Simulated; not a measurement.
Cost against result

Saddle point of C2H8MgS, singlet (C₂H₆Mg ([CH3][Mg][CH3]) + H₂S → CH₄MgS ([CH3][Mg][SH]) + CH₄; bonds formed: C2–H4; dative contacts that become bonds: Mg1–S5; bonds broken: Mg1–C2, H4–S5), PBE0-D4/def2-TZVP structure:

```
12
angstrom
Mg -0.2626 -0.1568 -0.1938
C 0.6475 1.2100 1.2328
C -1.5221 -1.8013 -0.3837
H 1.0017 1.3865 -0.4570
S 1.0898 1.2084 -1.9434
H -0.2514 1.3788 1.8439
H 1.1409 2.1861 1.1841
H 1.3154 0.5667 1.8206
H -1.8888 -2.1573 0.5843
H -2.3995 -1.5649 -0.9951
H -1.0178 -2.6436 -0.8684
H 2.1468 0.3875 -1.8240
```

Barriers are electronic and count from the start structure reached by relaxing down the imaginary mode.

Basis: as named in each row; cores frozen in the correlated methods. The outer core shell of Li, Na, Mg and K is correlated. The def2 sets are not built for correlating such inner shells, so the correlated values are less sure here. B3LYP uses VWN-RPA correlation. Extrapolation: Hartree–Fock as exp(−7.88 √X), correlation as X^−2.97.

Times are rough, for one single point on 4 threads of a shared host (Oxide Virtual Turin-like).

The estimate by CCSD(T) at an estimated basis limit (MP2 extrapolated from triple and quadruple zeta, plus CCSD(T) − MP2 in triple zeta) is 0.426 eV.

```
      method       basis  time (s)  barrier (eV)  method less estimate
          HF      STO-3G   under 1         1.480                 1.054
      PBE-D4      STO-3G   under 1         0.426                -0.001
       SPW92    def2-SVP   under 1         0.031                -0.396
    B3LYP-D4       6-31G   under 1         0.318                -0.108
      PBE-D4    def2-SVP   under 1         0.202                -0.224
     PBE0-D4    def2-SVP   under 1         0.316                -0.110
       SPW92  def2-TZVPP         2         0.018                -0.408
      PBE-D4  def2-TZVPP         2         0.185                -0.241
     BLYP-D4  def2-TZVPP         2         0.308                -0.119
    B3LYP-D4  def2-TZVPP         2         0.383                -0.044
    BHLYP-D4  def2-TZVPP         2         0.517                 0.090
     PBE0-D4  def2-TZVPP         3         0.288                -0.139
   r2SCAN-D4  def2-TZVPP         3         0.220                -0.206
CAM-B3LYP-D4  def2-TZVPP         3         0.444                 0.018
     wB97M-V    def2-SVP         4         0.481                 0.055
  r2SCAN0-D4  def2-TZVPP         4         0.310                -0.117
      B2PLYP  def2-TZVPP         4         0.423                -0.004
     CCSD(T)    def2-SVP         4         0.586                 0.160
    PBE-QIDH  def2-TZVPP         5         0.377                -0.049
     wB97M-V  def2-TZVPP         6         0.461                 0.034
  RPA on PBE  def2-TZVPP         6         0.493                 0.066
      B97M-V  def2-TZVPP         6         0.372                -0.054
     wB97X-V  def2-TZVPP         6         0.462                 0.036
         MP2  def2-QZVPP        18         0.381                -0.046
     CCSD(T)  def2-TZVPP       100         0.466                 0.040
```

All methods are single points on the PBE0-D4 structures.

No T1 diagnostic of these runs exceeds 0.010.

Labels in which every atom is bracketed show which atoms are joined, not bond orders.
